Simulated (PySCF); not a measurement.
The third ionisation energy along the 6p block

All values are computed (PySCF 2.14, energy differences of UHF-based or UKS calculations, no spin-orbit coupling). Values in eV. The last column holds reference values (NIST; (s) semi-empirical, (t) theoretical, else measured). Unmarked ones compare directly (S terms, centres of terms, or small fine structure); those marked * lie between the lowest fine-structure levels and include a spin-orbit shift.

| element | configurations | UHF | MP2 (valence) | SCS-MP2 (valence) | LDA | PBE | r2SCAN | reference |
| --- | --- | --- | --- | --- | --- | --- | --- | --- |
| Tl (aug-cc-pVTZ-DK3, spin-free X2C) | [Xe] 4f14 5d10 6s1 → [Xe] 4f14 5d10 | 28.149 | n/a | n/a | 30.741 | 30.305 | 30.152 | 29.852 |
| Pb (aug-cc-pVTZ-DK3, spin-free X2C) | [Xe] 4f14 5d10 6s2 → [Xe] 4f14 5d10 6s1 | 29.778 | 30.334 | 30.445 | 32.587 | 32.098 | 31.866 | 31.937 |
| Bi (aug-cc-pVTZ-DK3, spin-free X2C) | [Xe] 4f14 5d10 6s2 6p1 → [Xe] 4f14 5d10 6s2 | 23.075 | 23.270 | 23.259 | 23.920 | 23.657 | 23.747 | 25.571 * |
| Po (aug-cc-pVTZ-DK3, spin-free X2C) | [Xe] 4f14 5d10 6s2 6p2 → [Xe] 4f14 5d10 6s2 6p1 | 25.635 | 25.912 | 25.855 | 26.399 | 26.135 | 26.288 | 27.3 ± 0.7 (s) * |
| At (aug-cc-pVTZ-DK3, spin-free X2C) | [Xe] 4f14 5d10 6s2 6p3 → [Xe] 4f14 5d10 6s2 6p2 | 28.258 | 28.618 | 28.508 | 28.873 | 28.630 | 28.884 | 26.58 ± 0.05 (s) * |
| Rn (aug-cc-pVTZ-DK3, spin-free X2C) | [Xe] 4f14 5d10 6s2 6p4 → [Xe] 4f14 5d10 6s2 6p3 | 27.527 | 28.148 | 28.213 | 29.046 | 28.661 | 28.583 | 29.4 ± 1 (s) * |

For Po, At, Rn a determinant mixes LS terms or the coupling is close to jj, so these rows are model values.

"Valence" correlates the outer s and p shells and, in groups 3 to 12 and the f block, the outer d or f shell, open or full, or the next shell where the ion has no valence electron left; the wider scheme adds the next inner shell.
